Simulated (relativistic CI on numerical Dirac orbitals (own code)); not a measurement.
## One change at a time: Po28+

Base calculation: Dirac-Coulomb-Breit CI, separate exchange-only KLI orbitals for each configuration, model QED, unscaled Slater integrals.

CI space (outside the closed core [Ar] 3d10): 4s2.4p6.4d10.4f10, 4s2.4p6.4d10.4f9.5s, 4s2.4p6.4d9.4f11, 4s2.4p6.4d10.4f8.5s2, 4s2.4p6.4d10.4f9.5p, 4s2.4p6.4d10.4f8.5s.5p, 4s2.4p6.4d8.4f12, 4s2.4p5.4d10.4f11, 4s2.4p6.4d9.4f10.5s, 4s2.4p6.4d10.4f9.6s, 4s.4p6.4d10.4f11, 4s2.4p4.4d10.4f12, 4p6.4d10.4f12, 4s.4p6.4d9.4f12, 4s.4p5.4d10.4f12. Levels of other configurations are missing.

Variants: (1) valence Slater integrals scaled by 0.9; (2) Breit term removed; (3) QED terms removed. Shifts of the energy above 4s2.4p6.4d10.4f10 5I_8, in cm⁻¹, for the lowest level and the first level of each name with at least 55 % of one term (blank where a level changes its place among those of its configuration and J or its character, or is not in the variant):

| Level | Base | Δ(1) | Δ(2) | Δ(3) |
| --- | --- | --- | --- | --- |
| 4s2.4p6.4d10.4f10 5I_8 | 0.0 | 0.0 | 0.0 | 0.0 |
| 4s2.4p6.4d10.4f10 5I_7 | 43902.0 | +687.2 | +1236.2 | -185.0 |
| 4s2.4p6.4d10.4f10 5G_6 | 82882.0 | -2848.8 | +595.5 | -186.4 |
| 4s2.4p6.4d10.4f10 5F_3 | 88336.6 | -3282.2 | -477.2 | -183.6 |
| 4s2.4p6.4d10.4f10 3L_9 | 98227.5 | -5516.0 | +2880.5 | -165.5 |
| 4s2.4p6.4d10.4f10 3M_10 | 116197.8 | -7165.8 | +4023.0 | -178.3 |
| 4s2.4p6.4d10.4f10 3P_0 | 131121.4 | -7965.6 | -1415.8 | -167.9 |
| 4s2.4p6.4d10.4f10 3P_1 | 138414.6 | -5069.2 | +279.5 | -305.2 |
| 4s2.4p6.4d10.4f10 5G_4 | 152838.2 |  | +1432.3 | -361.9 |
| 4s2.4p6.4d10.4f10 5D_1 | 159168.7 | -7512.2 | -313.3 | -275.0 |
| 4s2.4p6.4d10.4f10 3M_9 | 160142.0 | -6502.5 | +5146.6 | -361.1 |

At this charge energies of transitions that change n are usually good to better than 1 %, and those within a shell (Δn = 0) to a few per cent. Terms inside the open d or f shell come out too wide with unscaled integrals, by 10 to 20 % near the neutral atom and by less at high charge.

Ionisation energy from one configuration of each of the two ions, the ground ones as tabulated or assumed: base 995.683 eV. The NIST ASD value (theoretical) is 990 ± 50 eV.

LS names give the leading component of a level, which can be under half, so a name can repeat, a term be missing and a line seem to break the LS rules.

Time and hardware: 4 timed runs behind this took 17 to 19 s of wall time each, on one thread (processor not recorded).
